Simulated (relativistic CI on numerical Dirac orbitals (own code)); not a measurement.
Bh70+: sensitivity of the levels to the model

Base calculation: Dirac-Coulomb-Breit CI, separate exchange-only KLI orbitals for each configuration, QED by a radiative potential, unscaled Slater integrals.

CI space (outside the closed core [Ar] 3d10): 4s2 4p6 4d, 4s2 4p6 4f, 4s2 4p5 4d2, 4s2 4p5 4d 4f, 4s 4p6 4d2, 4s 4p6 4d 4f, 4s2 4p6 5s, 4s2 4p6 5p, 4s2 4p6 5d, 4s2 4p5 4d 5s, 4s2 4p6 5f, 4p6 4d2 4f, 4s2 4p6 5g, 4s 4p6 4f 5s, 4s2 4p5 4d 5p, 4s2 4p5 4d 5d, 4s 4p6 4d 5s, 4p6 4d3, 4p5 4d4, 4p5 4d3 4f, 4p6 4d 4f2, 4p6 4f3, 4p5 4d2 4f2, 4p5 4d 4f3, 4p6 4f2 5s, 4s 4p6 4f2, 4s 4p5 4f3, 4s 4p6 4f 5p, 4s 4p5 4f2 5p, 4p6 4f2 5p. Double excitations out of closed p, d and f shells are left out; levels of such configurations are missing from the list, as are those of other unlisted configurations, and high levels can miss mixing partners. These lack a partner that the ground configuration has and come out too high: 4s2 4p5 4d 5s, 4s2 4p5 4d 5p, 4s2 4p5 4d 5d, 4s2 4p6 5d, 4s2 4p6 5f.

Variants: (1) QED terms removed; (2) only the first 3 configurations. Shifts of the energy above 4s2 4p6 4d 2D_3/2, in eV, for the lowest level and the first level of each name with at least 55 % of one term (blank where a level changes its place among those of its configuration and J or its character, or is not in the variant):

| Level | Base | Δ(1) | Δ(2) |
| --- | --- | --- | --- |
| 4s2 4p6 4d 2D_3/2 | 0.000 | 0.000 | 0.000 |
| 4s2 4p6 4d 2D_5/2 | 130.582 | -0.253 | +0.015 |
| 4s2 4p5 4d2 4D°_1/2 | 284.147 | +1.400 | -2.472 |
| 4s2 4p5 4d2 4G°_9/2 | 410.054 | +1.163 | -2.124 |
| 4s2 4p5 4d2 2H°_11/2 | 417.787 | +1.163 | -2.048 |
| 4s2 4p5 4d2 2G°_9/2 | 431.453 | +1.162 | -2.343 |
| 4s2 4p5 4d2 2P°_1/2 | 462.094 | +1.169 | -2.293 |
| 4s2 4p6 4f 2F°_5/2 | 490.659 | +0.503 | -2.281 |
| 4s2 4p6 4f 2F°_7/2 | 504.832 | +0.019 | -2.112 |
| 4s2 4p5 4d2 4G°_11/2 | 539.835 | +0.920 | -2.050 |
| 4s2 4p5 4d 4f 4G_5/2 | 728.298 | +1.498 |  |
| 4s2 4p5 4d 4f 4D_1/2 | 745.612 | +1.499 |  |

At this charge energies of transitions that change n are usually good to better than 1 %, and those within a shell (Δn = 0) to a few per cent.

Ionisation energy from the two ground configurations alone: base 5171.22 eV. The NIST ASD value (theoretical) is 5170 eV.

LS names give the leading component of a level, which can be under half, so a name can repeat, a term be missing and a line seem to break the LS rules.

Timing: 3 timed runs behind this took 0.16 to 17 s of wall time each, on one thread of Intel Xeon Platinum 8488C (Sapphire Rapids). The hosts were shared, so the times are rough.
